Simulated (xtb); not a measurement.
Sn6O4(OH)4 with one electron added (charge -1, multiplicity 2), xtb with GFN2-xTB. The run did not converge; its last values are not results.

```
xtb start.xyz --ohess tight --gfn 2 --chrg -1 --uhf 1 --iterations 400

# start.xyz
18

Sn     2.515650    -0.001790    -0.004851
Sn     0.001927     2.515677    -0.004330
Sn     0.004731     0.004291     2.515668
Sn    -2.515681     0.001942     0.004820
Sn    -0.001786    -2.515667     0.004378
Sn    -0.004952    -0.004414    -2.515660
O      1.533243     1.530731     1.523304
H      2.092293     2.088860     2.078559
O      1.089557     1.088180    -1.094968
O      1.092218    -1.089771     1.090705
O      1.524916    -1.532989    -1.529348
H      2.080868    -2.091920    -2.086901
O     -1.087986     1.093636     1.091097
O     -1.531045     1.527435    -1.528833
H     -2.089329     2.084216    -2.086207
O     -1.527186    -1.525198     1.534893
H     -2.083905    -2.081201     2.094602
O     -1.093835    -1.092018    -1.086826
```

The last lines of the output:

```
        38        2.0000           -0.2219746              -6.0402
        39        0.8039           -0.0449215              -1.2224 (HOMO)
        40        0.0981           -0.0414737              -1.1286 (LUMO)
        41        0.0980           -0.0414729              -1.1285
        42                         -0.0194626              -0.5296
        43                         -0.0194612              -0.5296
        44                         -0.0185624              -0.5051
       ...                                ...                  ...
        90                          0.9854307              26.8149
      -------------------------------------------------------------
                  HL-Gap            0.0034477 Eh            0.0938 eV
             Fermi-level           -0.0885147 Eh           -2.4086 eV


         :::::::::::::::::::::::::::::::::::::::::::::::::::::
         ::                     SUMMARY                     ::
         :::::::::::::::::::::::::::::::::::::::::::::::::::::
         :: total energy             -47.879250014154 Eh    ::
         :: gradient norm              0.087961739480 Eh/a0 ::
         :: HOMO-LUMO gap              0.093817288957 eV    ::
         ::.................................................::
         :: SCC energy               -47.948819087333 Eh    ::
         :: -> isotropic ES            0.454791353293 Eh    ::
         :: -> anisotropic ES         -0.116264134316 Eh    ::
         :: -> anisotropic XC         -0.004887516232 Eh    ::
         :: -> dispersion             -0.039972139531 Eh    ::
         :: repulsion energy           0.069569073179 Eh    ::
         :: add. restraining           0.000000000000 Eh    ::
         :: total charge              -1.000000000008 e     ::
         :::::::::::::::::::::::::::::::::::::::::::::::::::::

last geometry written to: xtblast.xyz

########################################################################
[ERROR] Program stopped due to fatal error
-7- Geometry optimization failed
-6- xtb_geoopt: Trying to recover from failed geometry optimization
-5- xtb_geoopt: Geometry optimization did not converge
-4- optimizer_ancopt: Could not relax/optimize structure
-3- optimizer_relax: SCF not converged, aborting...
-2- xtb_calculator_singlepoint: Electronic structure method terminated
-1- scf: Self consistent charge iterator did not converge
########################################################################
```
